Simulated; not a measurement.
The numbers below are computed, except where a source is named.
All-electron atom: the titanium ion Ti6+ in [He] 2s2 2p5.5 3s2 3p4 4f0.5 (fractional occupations, a model configuration).

Code: a radial shooting solver on a logarithmic mesh with Libxc functionals. Model: non-relativistic Kohn-Sham, B86b exchange with PBE correlation, spin-unpolarised, spherical densities, point nucleus.

Energy parts (hartree):
total: -828.11114
kinetic: 827.52844
electron-nucleus: -1890.94684
Hartree: 272.98925
exchange-correlation: -37.68199

Orbitals (lengths in bohr, moments of r in powers of bohr; r(max) is where P^2 peaks; r(90%) holds 90 % of the orbital's charge):
orbital  occ.  eigenvalue (hartree)   <1/r>   r(max)  r(90%)     <r^2>
1s          2             -183.2767   21.54  0.04612   0.125  0.006601
2s          2             -24.42720   4.544   0.2696   0.502    0.1239
2p        5.5             -21.30776   4.483   0.2185   0.470    0.1009
3s          2              -6.06482   1.537   0.8279    1.35    0.9637
3p          4              -5.16563   1.456   0.8322    1.41     1.020
4f        0.5              -1.38958  0.4771    2.112    3.57     6.573

The highest occupied level is 4f at -37.812 eV. Virial ratio -V/T = 2.00070.

Run time: the calculation behind this took 0.06 s of wall time on one thread (processor not recorded).
